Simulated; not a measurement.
The curium ion Cm21+, 75 electrons, occupied as [Xe] 4f14 5d7 (the NIST ground configuration). All-electron calculation, non-relativistic Kohn-Sham, LDA (Slater exchange, Perdew-Wang correlation), spin-unpolarised, spherical densities, point nucleus; relativity is left out, which matters for an element this heavy. Program: a radial shooting solver on a logarithmic mesh with Libxc functionals.

Unscreened Slater integrals over Kohn-Sham orbitals (cm^-1).

F0(5d,5d): 268320
F2(5d,5d): 143200
F4(5d,5d): 98926
F0(5d,5p): 275560
F2(5d,5p): 147510
G1(5d,5p): 187310
G3(5d,5p): 119750
F0(5d,5s): 278810
G2(5d,5s): 146130
F0(5d,4f): 336550
F2(5d,4f): 97346
F4(5d,4f): 48535
G1(5d,4f): 27299
G3(5d,4f): 29345
G5(5d,4f): 24851
F0(5p,5p): 283650
F2(5p,5p): 153570
F0(5p,5s): 287280
G1(5p,5s): 199720
F0(5p,4f): 351140
F2(5p,4f): 106980
G2(5p,4f): 30074
G4(5p,4f): 28674
F0(5s,5s): 291110
F0(5s,4f): 358220
G3(5s,4f): 30855
F0(4f,4f): 623010
F2(4f,4f): 325440
F4(4f,4f): 211160
F6(4f,4f): 154090

Derived for the open shells (J is the average intra-shell exchange parameter used in DFT+U). 5d: Racah B = F2/49 - 5 F4/441 = 1801 cm^-1, C = 35 F4/441 = 7851 cm^-1, C/B = 4.36, F4/F2 = 0.691, J = (F2 + F4)/14 = 17290 cm^-1.

Run time: the calculation behind this took 0.11 s of wall time on one thread (processor not recorded).
